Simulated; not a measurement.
All-electron atom: Zn+ in [Ar] 3d8 4s1 4p2 (not the ground configuration). Method: Dirac Kohn-Sham, SOGGA, spin-unpolarised, spherical densities, finite nucleus; open shells fill j = l - 1/2 first; Fermi nuclear charge, rms radius 3.9283 fm; computed with a radial shooting solver on a logarithmic mesh with Libxc functionals.

Spin-orbit splittings of the eigenvalues, e(l+1/2) - e(l-1/2), with zeta = 2 splitting/(2l+1) and mean radii in bohr:

shell,occ.,splitting (eV),zeta (eV),<r> j=l-1/2,<r> j=l+1/2
2p,6,23.82,15.88,0.1960,0.1995
3p,6,3.179,2.119,0.6926,0.7025
3d,8,0.4191,0.1676,0.7905,0.7951
4p,2,0.2121,0.1414,2.581,2.613

Timing: the calculation behind this took 0.09 s on one thread (processor not recorded).
